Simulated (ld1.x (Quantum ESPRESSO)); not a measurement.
**Building the RRKJ potential for Ta (Z = 73) (PW91, scalar-relativistic).**

ld1.x (Quantum ESPRESSO) 7.5 was run on this input:

```
&input
   title='Ta', zed=73., rel=1, dft='PW91', iswitch=3,
   config='[Xe] 4f14 5d3 6s1.5 6p0',
   nld=4, rlderiv=2.75, eminld=-4.0, emaxld=5.0, deld=0.02
 /
 &inputp
   pseudotype=2, tm=.false., lloc=-1, rcloc=1.00,
   nlcc=.true., rcore=0.55,
   file_pseudopw='Ta.UPF', file_wfcaegen='ae.wfc', file_wfcncgen='nc.wfc', file_beta='beta', file_chi='chi'
 /
4
6S  1  0   1.50   0.00  2.40  2.40  0.0
6P  2  1   0.00   0.00  2.55  2.55  0.0
5D  3  2   3.00   0.00  1.90  1.90  0.0
4F  4  3  14.00   0.00  0.60  0.60  0.0
 &test
   configts(1)='4f14 5d3 6s1.5 6p0'
 /
```

Command:

```bash
ld1.x < Ta.in > Ta.out
```

Resulting log (shortened: banner, matrices, multipoles, cross overlaps and the repeated all-electron block are left out):

```
[... start of the log left out ...]
     s(3D/3D) =  1.000000  <r> =   0.1856  <r2> =    0.0404  r(max) =   0.1510
     s(5S/5S) =  1.000000  <r> =   1.1000  <r2> =    1.3610  r(max) =   0.9847
     s(5P/5P) =  1.000000  <r> =   1.2940  <r2> =    1.9027  r(max) =   1.1298
     s(4D/4D) =  1.000000  <r> =   0.5231  <r2> =    0.3173  r(max) =   0.4593
     s(4F/4F) =  1.000000  <r> =   0.6394  <r2> =    0.5210  r(max) =   0.4424
     s(5D/5D) =  1.000000  <r> =   2.1724  <r2> =    5.7403  r(max) =   1.5833
     s(6S/6S) =  1.000000  <r> =   3.1721  <r2> =   11.4171  r(max) =   2.7102
     s(6P/6P) =  1.000000  <r> =   4.4072  <r2> =   22.2276  r(max) =   3.6130

     ------------------------ End of All-electron run ------------------------

     --------------------- Generating NC pseudopotential ---------------------

      Generating local potential from pseudized AE potential:
      Matching radius rcloc =   1.0000

      Local pseudo, rcloc= 1.010 Estimated cut-off energy=    24.24 Ry

      Computing core charge for nlcc:

       r > 0.55 : true rho core
       r < 0.55 : rho core = a sin(br)/r    a= 109.94  b=   4.48

      Integrated core pseudo-charge :  28.03
     Message from routine compute phi:
     negative determinant

      ld=   0.228900 f2ae  0.579515 faenor  0.251935
           0        1274        1273   100.43799368706843

 %%%%%%%%%%%%%%%%%%%%%%%%%%%%%%%%%%%%%%%%%%%%%%%%%%%%%%%%%%%%%%%%%%%%%%%%%%%%%%
     Error in routine compute_chi (1):
     n is too large
 %%%%%%%%%%%%%%%%%%%%%%%%%%%%%%%%%%%%%%%%%%%%%%%%%%%%%%%%%%%%%%%%%%%%%%%%%%%%%%

     stopping ...
```

The run stopped because the Bessel-function wave could not be built (negative determinant in compute_phi), and the routine for χ then failed on it.

The run took about 0.17 s on one core of a shared server CPU.
